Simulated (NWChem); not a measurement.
Molecule: AlPH₆O; SMILES of its parts P.[OH][AlH2]

```xyz
9

Al    -0.6458     0.9841    -0.1121
H     -1.3243     0.9620     1.3373
H     -1.5159     0.9161    -1.4429
O      0.9243     1.7095    -0.2868
H      1.3753     2.0012     0.5155
P      0.0419    -1.5724    -0.1790
H      0.9041    -2.1122     0.8040
H      0.7554    -2.0168    -1.3151
H     -0.9399    -2.5902    -0.1534
```
Atoms are numbered in this order, from 1.

Results from NWChem. Pople sets run with spherical d functions. All runs use the structure optimised with B3LYP/6-31G* (spherical d). Static field.

```
level                  basis functions  isotropic polarisability (bohr³)  anisotropy (bohr³)
---------------------  ---------------  --------------------------------  ------------------
CAM-B3LYP/6-31G*                    62                              49.3                11.2
CAM-B3LYP/6-31+G*                   74                              55.4                12.5
CAM-B3LYP/def2-SVP                  80                              51.1                 7.7
CAM-B3LYP/def2-SVPD                119                                 ?                15.7
CAM-B3LYP/def2-TZVP                141                              59.0                14.4
CAM-B3LYP/aug-cc-pVDZ              131                              64.9                15.8
```

Problem. Some entries are withheld; supply them.

Solution. 
- CAM-B3LYP/def2-SVPD, isotropic polarisability (bohr³): 63.9
